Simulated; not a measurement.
Consider the redistribution: `COB(N)O[SiH3]` + `CC[SiH](O)F` → `O[SiH](F)C[SiH3]` + `COB(N)OC`.

Calculated with an electronic-structure code (gas phase, PBE0-D4/def2-TZVP geometries, no zero-point term in ΔE). CCSD(T)/CBS adds triple-zeta CCSD(T) − MP2 to the extrapolated MP2 energy (def2 sets, frozen cores). DFT in def2-TZVPP. B3LYP here is the variant with VWN-RPA as its local correlation; programs differ in this. Each species was taken in one conformer, which may not be the lowest.

| level | ΔE (kcal/mol) | difference from CCSD(T)/CBS |
| --- | --- | --- |
| r2SCAN-D4 | 30.1 | -1.2 |
| B3LYP-D4 | 30.9 | -0.4 |
| ωB97X-V | 30.1 | -1.2 |
| B2PLYP | 31.5 | 0.2 |
| PBE | 28.0 | -3.3 |
| r2SCAN | 30.1 | -1.2 |
| B3LYP | 30.9 | -0.4 |
| HF/def2-TZVPP | 33.8 | 2.5 |
| HF/def2-QZVPP | 34.1 | 2.8 |
| HF/CBS(def2) | 34.1 | 2.8 |
| CCSD(T)/CBS | 31.3 | 0 |

Largest T1 diagnostic among the species: 0.011.

From PBE to PBE0 (25 % exact exchange), in def2-TZVPP and without D4, ΔE moves by +1.2 kcal/mol. In def2-TZVPP, CCSD(T) changes the Hartree–Fock value by −3.0 kcal/mol (the triples alone add −0.6 kcal/mol) and MP2 changes it by −1.7 kcal/mol.

CCSD(T)/CBS has its own doubt, a few kJ/mol and more with outer-core shells, so smaller differences from it don't rank the levels.

Wall-clock times of runs on species here: CCSD(T)/def2-TZVPP single point (4 runs), 6.5 s to 4.8 min each. They ran on 2 to 8 threads of AMD EPYC 7R13 or Arm Neoverse V1, plus one NVIDIA H100 GPU for one of the runs. Shared hosts and GPUs; development build.
